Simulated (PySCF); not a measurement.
C3H7BBrN.
SMILES: `CC#C[B@@H-]([NH3+])Br`

The closed-shell ground state was solved at several levels (PySCF, density fitting, gas phase). Geometry: GFN2-xTB; no solvent, vibrations or thermal averaging. GFN2-xTB frequencies show an imaginary mode (28i cm⁻¹), so this geometry is no minimum at that level. Relativistic effects, spin–orbit coupling among them, are left out although an element past zinc is present.

```
              level  basis functions  total energy (Eh)  HOMO (eV)  LUMO (eV)  gap (eV)  dipole (D)
      PBE0/pcSseg-1              161         -2771.4647      -6.81       0.08      6.89        5.83
CAM-B3LYP/def2-SVPD              197         -2771.8746      -8.21       0.24      8.45        5.69
```

Problem. Estimate the row for B3LYP/pcJ-1 (pcSseg-1 on Br), a basis of 246 functions; the other rows only guide the guess.

Solution. Total energy -2772.0890 Eh, HOMO -6.53 eV, LUMO -0.22 eV, gap 6.31 eV, dipole 5.74 D.

Problem. Over all these levels, which gives the widest orbital gap and which the narrowest?

Solution. CAM-B3LYP/def2-SVPD (range-separated hybrid) has the widest, 8.45 eV, and B3LYP/pcJ-1 (pcSseg-1 on Br) (global hybrid, 20 % exact exchange) the narrowest, 6.31 eV. Functional and basis both differ between the two, so the spread mixes both effects.

Problem. How far do the dipole and the HOMO energy spread over the levels?

Solution. The dipole runs from 5.69 to 5.83 D (mean 5.75 D) and the HOMO from -8.21 to -6.53 eV.

Run times: 3 timed runs behind this (inputs of 13 atoms) took 44 s to 1.7 min of wall time each, on one thread of Arm Neoverse N1. Among them: PBE0/pcSseg-1 NMR shielding, 44 s; TDDFT CAM-B3LYP/def2-SVPD, 77 s. Each time covers all that its run computed. The hosts were shared with other jobs.
